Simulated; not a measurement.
The californium ion Cf51+, configuration [Kr] 4d10 4f1.

Method: scalar-relativistic Kohn-Sham, PBE, spin-polarised, spherical densities, finite nucleus; open shells are filled with parallel spins first (spin-orbit coupling, left out, can overturn this in heavy ions); Fermi nuclear charge, rms radius 5.84 fm (estimated from 0.836 A^(1/3) + 0.57 fm); computed with a radial shooting solver on a logarithmic mesh with Libxc functionals.

Energy parts (eV):
| part | energy |
|---|---|
| total | -846902.54 |
| kinetic | 1033436.47 |
| electron-nucleus | -2049500.04 |
| Hartree | 180737.75 |
| exchange-correlation | -11576.71 |

Orbitals (lengths in bohr, moments of r in powers of bohr; <r^-3> diverges for s and p1/2; r(max) is where P^2 peaks; r(90%) holds 90 % of the orbital's charge):
| orbital | occ. | eigenvalue (eV) | <1/r> | r(90%) | r(max) | <r^-3> |
|---|---|---|---|---|---|---|
| 1s down | 1 | -137979.6 | 138.0 | 0.0231 | 0.007212 | - |
| 1s up | 1 | -137979.6 | 138.0 | 0.0231 | 0.007212 | - |
| 2s up | 1 | -28459.96 | 32.58 | 0.0815 | 0.04370 | - |
| 2s down | 1 | -28459.88 | 32.58 | 0.0815 | 0.04370 | - |
| 2p up | 3 | -23559.97 | 26.21 | 0.0809 | 0.03806 | 62450 |
| 2p down | 3 | -23559.89 | 26.21 | 0.0809 | 0.03806 | 62450 |
| 3s up | 1 | -9146.505 | 12.02 | 0.196 | 0.1239 | - |
| 3s down | 1 | -9144.434 | 12.02 | 0.196 | 0.1239 | - |
| 3p up | 3 | -7798.518 | 10.25 | 0.207 | 0.1281 | 15810 |
| 3p down | 3 | -7796.262 | 10.26 | 0.207 | 0.1281 | 15820 |
| 3d up | 5 | -6755.405 | 9.428 | 0.195 | 0.1050 | 1650 |
| 3d down | 5 | -6753.662 | 9.430 | 0.195 | 0.1050 | 1651 |
| 4s up | 1 | -3992.509 | 5.602 | 0.388 | 0.2672 | - |
| 4s down | 1 | -3989.708 | 5.599 | 0.389 | 0.2672 | - |
| 4p up | 3 | -3515.775 | 4.933 | 0.417 | 0.2849 | 5076 |
| 4p down | 3 | -3513.259 | 4.930 | 0.417 | 0.2849 | 5070 |
| 4d up | 5 | -3105.043 | 4.550 | 0.425 | 0.2818 | 518.6 |
| 4d down | 5 | -3102.498 | 4.547 | 0.426 | 0.2819 | 517.8 |
| 4f up | 1 | -2737.052 | 4.275 | 0.399 | 0.2320 | 129.2 |
| 4f down | 0 | -2733.861 | 4.274 | 0.400 | 0.2321 | 129.1 |

The highest occupied level is 4f up at -2737.1 eV. The electron density at the nucleus is 1.148e+07 e/bohr^3 (large components only). For comparison, the ionisation energy in NIST's Atomic Spectra Database is 2750 eV (theoretical). In exact Kohn-Sham theory the highest level is minus the ionisation energy, but local and semilocal functionals leave it too shallow, through self-interaction and a potential that decays too fast; potentials with the right tail come closer. Summed over all electrons, <r^2> = 2.189 bohr^2, which gives a Langevin (diamagnetic) susceptibility term of -1.73 x 10^-6 cm^3/mol.

The run behind this took 0.21 s of wall time on one thread (processor not recorded).
